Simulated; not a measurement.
# Reading a saddle point

A first-order saddle point of Si2H4Cl2, singlet, PBE0-D4/def2-TZVP, with one imaginary mode of 436i cm⁻¹:

```
8
angstrom
Si -0.1709 -0.2832 1.0960
Si -0.1571 0.8119 -0.9993
H 0.4112 -0.7083 -0.4883
Cl -1.2579 0.0125 -2.5537
Cl 1.6847 1.3576 -1.7539
H -1.4031 0.2198 1.7641
H -0.1729 -1.7565 1.3251
H 1.0659 0.3463 1.6101
```

Basis: def2-TZVPP and def2-QZVPP; cores frozen in the correlated methods. Extrapolation: Hartree–Fock as exp(−7.88 √X), correlation as X^−2.97.

Question: Which contacts change along the imaginary mode, and what lies on either side? (Judge from chemistry; the calculation decides.)

Answer: The calculation gives: The step is Si₂H₄Cl₂ ([SiH3][SiH]([Cl])[Cl]) → SiCl₂ + SiH₄, with the molecules in contact on both sides. Shortening one way: Si1–H3; lengthening the same way: Si1–Si2, Si2–H3.
```tsv
pair	one side (Å)	saddle (Å)	other side (Å)
Si1–H3	3.25	1.74	1.50
Si1–Si2	2.34	2.36	3.31
Si2–H3	1.48	1.70	2.46
```

Question: Which side is lower, and how far does the saddle lie above each? (Judge from chemistry; the value comes from the calculation.)

Answer: By the calculation: The side with Si1–Si2, Si2–H3 short is lower by 141.5 kJ/mol; the saddle lies 218.6 kJ/mol above it and 77.1 kJ/mol above the other (CCSD(T) at an estimated basis limit (MP2 extrapolated from triple and quadruple zeta, plus CCSD(T) − MP2 in triple zeta); electronic energies).

T1 diagnostic: at most 0.013.

Losses and insertions of silylenes and their heavier kin drive the gas-phase chemistry of silicon and germanium vapour deposition.

Labels in which every atom is bracketed show which atoms are joined, not bond orders.

For scale, one of the runs: CCSD(T)/def2-TZVPP, 224 basis functions, launched by `dft run in.yaml --threads 4 --pin off --events-out ev --progress --plain --max-ram 9574MiB`. Time: 45 s of wall clock on 4 CPU threads of an Arm Neoverse V2; the host was shared. Peak host memory: 3.1 GiB.
